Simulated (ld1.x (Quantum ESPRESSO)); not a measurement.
uranium (U) TM: all-electron and pseudo phase curves

| Quantity | Value |
| --- | --- |
| Element | U |
| Generator | ld1.x (Quantum ESPRESSO) 7.5 |
| Type | norm-conserving Troullier–Martins (Kleinman–Bylander form) |
| Functional | PBE |
| Relativity | scalar-relativistic |
| Frozen core | [Xe] 4f14 |
| Valence charge | 24 |
| Reference configuration | 5d10 5f3 6s2 6p6 6d2 7s1 7p0 |
| Partial waves | 6p (bound): rc 2.90 bohr; 5d (bound): rc 1.36 bohr; 5f (bound): rc 1.75 bohr; 6s (bound): rc 2.00 bohr |
| Local potential | the s channel |
| Core correction | a·sin(br)/r model core inside 1.30 bohr |

Occupied shells without a wave of their own: 6d, 7s. They enter only through the test configuration that unscreens the potential, and ld1.x also counts them in the model core charge.

The phase is arctan(r·u′/u) with u = r·R(r), unwrapped; energies in Ry, scanned from -9 to 5 Ry. A pole is an energy at which the radial function vanishes at the test radius. The pseudo phase is shifted by a multiple of π to meet the all-electron one at the reference energy, and phase errors are pseudo minus all-electron; the curves can meet again beyond the range given. Levels narrower than the energy grid can be missing from the lists of poles.

```
channel  radius (bohr)  reference energy (Ry)  poles, all-electron  poles, pseudo  unbroken range about the reference energy with phases within 0.05 rad  phase error 1 Ry above the reference energy (rad)
      s           3.15                  -3.45          -3.41, 2.14    -3.41, 1.50                                                             below -0.8                                             -0.001
      p           3.15                  -1.65          -1.46, 3.80    -1.46, 3.10                                                              below 0.2                                             -0.006
      d           3.15                  -7.22                 0.78           0.93                                                             below -0.5                                             -0.000
      f           3.15                  -0.19          -0.09, 3.65    -0.09, 3.63                                                              below 1.5                                             -0.005
```

The potential misses its own reference levels by up to 0.4 eV. ld1.x takes every shell without a wave as core, so the model core holds the 6d, 7s electrons as well and exchange and correlation see them twice. This cancels in the reference configuration, but the file is broken for other ones, and its errors say nothing about a proper core correction.

Phases in the p channel:

```
E (Ry)  all-electron  pseudo
 -9.00         1.460   1.460
 -8.52         1.457   1.457
 -8.04         1.453   1.453
 -7.56         1.449   1.449
 -7.08         1.444   1.444
 -6.60         1.439   1.439
 -6.12         1.433   1.433
 -5.64         1.427   1.427
 -5.16         1.419   1.418
 -4.68         1.409   1.409
 -4.20         1.397   1.396
 -3.72         1.381   1.381
 -3.24         1.358   1.358
 -2.76         1.321   1.321
 -2.28         1.233   1.232
 -1.80        -0.026  -0.032
 -1.32        -1.646  -1.648
 -0.84        -1.764  -1.768
 -0.36        -1.851  -1.863
  0.12        -1.978  -2.012
  0.60        -2.266  -2.418
  1.08        -3.196  -3.679
  1.56        -4.156  -4.350
  2.04        -4.451  -4.548
  2.52        -4.573  -4.642
  3.00        -4.641  -4.702
  3.48        -4.687  -4.749
  3.96        -4.724  -4.795
  4.44        -4.756  -4.849
  4.92        -4.789  -4.932
```

Time and hardware: the run behind this needed 2.1 s on one thread (processor not recorded).
